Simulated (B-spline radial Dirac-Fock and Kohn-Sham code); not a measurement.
## Core and valence levels of Fr⁴¹⁺

System: the Fr⁴¹⁺ ion in the configuration [Kr] 4d10; nuclear rms radius 5.6951 fm (A = 223).

Calculated with a B-spline atomic structure program, using Dirac-Fock energy differences between relaxed states, corrected for Breit and QED terms. The model has no electron correlation. Energies are counted from the vacuum level.

All terms are in eV, carry their sign (relaxation lowers the binding energy) and add up to the binding energy; ⟨r⟩ is the mean radius of the orbital in the initial state.

```
subshell  −ε (Koopmans)  relaxation    Breit      QED  binding energy  ⟨r⟩ (bohr)
      1s       103602.5      -71.97  -396.41  -210.14        102924.0       0.015
      2s        20559.9      -32.34   -48.73   -33.53         20445.3       0.061
   2p1/2        19823.4      -37.69   -79.97    -1.78         19703.9       0.050
   2p3/2        16912.2      -32.70   -45.07    -4.10         16830.3       0.060
      3s         6464.3      -10.15   -10.03    -8.00          6436.1       0.159
   3p1/2         6134.8      -11.26   -16.49    -0.66          6106.3       0.150
   3p3/2         5456.4       -9.51    -8.91    -1.11          5436.9       0.166
   3d3/2         4933.8      -11.96    -7.38     0.57          4915.0       0.144
   3d5/2         4793.8      -11.30    -4.99     0.21          4777.7       0.149
      4s         2756.5       -1.82    -2.95    -2.41          2749.4       0.329
   4p1/2         2607.8       -1.94    -4.76    -0.19          2600.9       0.326
   4p3/2         2402.8       -1.59    -2.49    -0.33          2398.4       0.352
   4d3/2         2163.4       -1.79    -1.95     0.16          2159.8       0.343
   4d5/2         2122.1       -1.65    -1.24     0.05          2119.3       0.350
```

For the deepest level, K (1s), the Breit terms make up -0.385 % of the binding energy, QED -0.204 % and orbital relaxation -0.070 %.

Spin-orbit splittings: 2p 2873.7 eV, 3p 669.4 eV, 3d 137.2 eV, 4p 202.6 eV, 4d 40.52 eV.

Going to the tabulated ground configuration of the next ion removes an electron from N5 (4d5/2), computed at 2119.3 eV. NIST lists 2119 ± 4 eV as the ionisation energy of this species (theoretical), -0.31 eV from the computed value, within the stated uncertainty.
